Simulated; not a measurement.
Values are calculated unless marked as measured or tabulated.
Rb II, configuration [Kr]. Level of theory: Dirac Kohn-Sham, PBE, spin-unpolarised, spherical densities, finite nucleus; Fermi nuclear charge, rms radius 4.2036 fm (a radial shooting solver on a logarithmic mesh with Libxc functionals).

Spin-orbit splittings of the eigenvalues, e(l+1/2) - e(l-1/2), with zeta = 2 splitting/(2l+1) and mean radii in bohr:

\begin{tabular}{lrrrrr}
shell & occ. & splitting (eV) & zeta (eV) & <r> j=l-1/2 & <r> j=l+1/2 \\ \hline
2p & 6 & 60.78 & 40.52 & 0.1523 & 0.1563 \\
3p & 6 & 9.131 & 6.087 & 0.5116 & 0.5221 \\
3d & 10 & 1.550 & 0.6200 & 0.5231 & 0.5269 \\
4p & 6 & 0.8870 & 0.5913 & 1.690 & 1.727 \\
\end{tabular}

Cost: the run behind this took 0.14 s of wall time on one thread (processor not recorded).
